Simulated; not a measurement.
Species: Hs3+. Configuration: [Rn] 5f13 6d5 7s1 (not the ground configuration). Calculated with a radial shooting solver on a logarithmic mesh with Libxc functionals: Dirac Kohn-Sham, PBE, spin-unpolarised, spherical densities, finite nucleus; open shells fill j = l - 1/2 first; Fermi nuclear charge, rms radius 5.97 fm (estimated from 0.836 A^(1/3) + 0.57 fm).

Normalised radial functions P(r) = r R(r) (large component), r in bohr:

```
   r/bohr * 5f5/2, o 6p3/2, + 6d3/2 (the largest magnitude, 1.25, reaches the edge; | marks zero, & curves that meet)
 0.001853                             &
 0.002511                             &
 0.003403                             &
 0.004649                             &o
   0.0063                             &o
 0.008607                             & o
  0.01166                             &  o
  0.01581                             *+  o
   0.0216                             *+  o
  0.02927                             * + o
  0.03999                             |* &
  0.05419                            o| * +
  0.07345                        o    |    &
   0.1003                       o     | +      *
    0.136                           +o|            *
   0.1843                       +     |      o       *
   0.2518                        +    |      o  *
   0.3412                         *o  | +
   0.4662          *      o           |        +
   0.6318  *                      o   |     +
   0.8562     *                 +     |            o
     1.17             + *             |                      o
    1.585          +            *     |                 o
    2.149               +           * |       o
    2.935                      +      * o
    3.978                           + &
    5.435                             &
    7.365                             &
```

5f5/2: eigenvalue -82.155 eV, 1 radial node at r = 0.318 bohr, <r> = 0.781 bohr, 90 % of the charge inside 1.19 bohr. 6p3/2: eigenvalue -74.171 eV, 4 radial nodes at r = 0.0509, 0.141, 0.316, 0.684 bohr, <r> = 1.33 bohr, 90 % of the charge inside 1.89 bohr. 6d3/2: eigenvalue -36.738 eV, 3 radial nodes at r = 0.121, 0.312, 0.745 bohr, <r> = 1.72 bohr, 90 % of the charge inside 2.53 bohr.

Timing: the calculation behind this needed 0.2 s (wall time) on one thread of Arm Neoverse V2. The host was shared, so the time is rough.
